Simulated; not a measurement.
Program: an electronic-structure code. Geometries: PBE0-D4/def2-TZVP. ΔE: electronic, gas phase. CCSD(T)/CBS adds triple-zeta CCSD(T) − MP2 to the extrapolated MP2 energy (def2 sets, frozen cores). Functionals use def2-TZVPP. HSE06 is defined as in plane-wave codes. Elements past krypton have def2 core potentials. For Ge, I outer-core shells are correlated without core-valence functions, which leaves a few kJ/mol of doubt a bond. Scalar relativity is left out up to krypton. Each species was taken in one conformer, which may not be the lowest.

Consider the formal exchange of groups at a C–Ge bond: `[CH3][GeH]([F])[SH]` + `CC(C)I` → `CC(C)(C)I` + `[F][GeH2][SH]`.

`[CH3][GeH]([F])[SH]`:

```xyz
9

C    -0.909   -0.811   -0.097
Ge    0.301    0.660   -0.432
F    -0.506    2.075    0.198
S     2.237    0.435    0.603
H    -0.478   -1.743   -0.466
H    -1.089   -0.898    0.975
H    -1.859   -0.626   -0.601
H     0.615    0.978   -1.899
H     1.687   -0.071    1.720
```

`CC(C)I`:

Cartesian coordinates in Å:
```
C 1.239 -0.287 -0.260
C -0.130 -0.376 0.370
C -1.018 0.803 0.052
I -1.104 -2.208 -0.270
H 1.859 -1.147 -0.009
H 1.168 -0.220 -1.348
H 1.742 0.617 0.103
H -0.052 -0.522 1.447
H -1.164 0.906 -1.026
H -1.997 0.715 0.524
H -0.542 1.719 0.418
```

`CC(C)(C)I`:

Z-matrix (Å, degrees):
```
C
C 1 1.515
H 1 1.097 2 108.7
H 1 1.091 2 111.6 3 119.2
H 1 1.091 2 111.6 3 -119.2
C 2 1.515 1 111.7 3 -62.9
C 2 1.515 1 111.7 3 62.9
I 2 2.197 1 107.2 3 -180.0
H 6 1.091 2 111.6 1 -177.9
H 6 1.091 2 111.6 1 -56.2
H 6 1.097 2 108.7 1 62.9
H 7 1.097 2 108.7 1 -62.9
H 7 1.091 2 111.6 1 177.9
H 7 1.091 2 111.6 1 56.2
```

`[F][GeH2][SH]`:

Z-matrix (Å, degrees):
```
Ge
S 1 2.200
F 1 1.741 2 109.3
H 1 1.532 2 112.0 3 -116.0
H 1 1.530 2 107.9 3 115.4
H 2 1.343 1 94.0 3 77.5
```

```
             level  ΔE (kcal/mol)  difference from CCSD(T)/CBS
       LDA (SPW92)            6.7                         -1.7
           PBE0-D4            8.8                          0.4
            B2PLYP            9.4                          1.0
           r2SCAN0            9.1                          0.7
             HSE06            9.5                          1.1
  CCSD(T)/def2-SVP            4.6                         -3.8
     HF/def2-TZVPP           10.0                          1.6
SCS-MP2/def2-TZVPP            8.1                         -0.3
CCSD(T)/def2-TZVPP            8.3                         -0.1
    CCSD/CBS(def2)            8.9                          0.5
       CCSD(T)/CBS            8.4                            0
```

Largest T1 diagnostic among the species: 0.012.

The D4 term adds −1.4 kcal/mol with B3LYP and −0.7 kcal/mol with PBE0; it sums over pairs of atoms, weighted by their polarisabilities, and B3LYP, whose exchange is more repulsive, gets the larger term. At CCSD(T), def2-SVP lies −3.8 kcal/mol from the extrapolated value and def2-TZVPP −0.2 kcal/mol. Leaving LDA and LC-ωPBE aside and taking each functional with its dispersion term where it has one, the values, not all of them listed here, spread over 1.8 kcal/mol, from B97M-V to B2PLYP. LDA lies −3.0 kcal/mol from PBE without D4.

B3LYP here is the variant with VWN-RPA as its local correlation; programs differ in this.

CCSD(T)/CBS has its own doubt, a few kJ/mol and more with outer-core shells, so smaller differences from it don't rank the levels.

Wall times of runs on species here (6 to 14 atoms): LC-wPBE/def2-TZVPP single point (3 runs), 1.4 to 4.3 s each on 2 to 4 threads, plus one NVIDIA H100 GPU for one of the runs; PBE0-D4/def2-TZVPP single point (4 runs), 1.6 to 3.3 s each on 2 to 4 threads, plus one NVIDIA H100 GPU for one of the runs; CCSD(T)/def2-SVP single point (4 runs), 2.1 to 5.5 s each on 2 to 4 threads, plus one NVIDIA H100 GPU for one of the runs; PBE0-D4/def2-TZVP relaxation (4 runs), 12 to 23 s each on 2 to 4 threads, plus one NVIDIA H100 GPU for one of the runs; CCSD(T)/def2-TZVPP single point (4 runs), 6.5 s to 2.6 min each on 2 to 4 threads, plus one NVIDIA H100 GPU for one of the runs; PBE0-D4/def2-TZVP vibrational analysis (4 runs), 48 s to 2.2 min each on 2 to 4 threads, plus one NVIDIA H100 GPU for one of the runs. They ran on various AMD EPYC, Arm Neoverse and Intel Xeon processors (where recorded). Some hosts and some GPUs were shared, so the times are rough. The program was a development build.
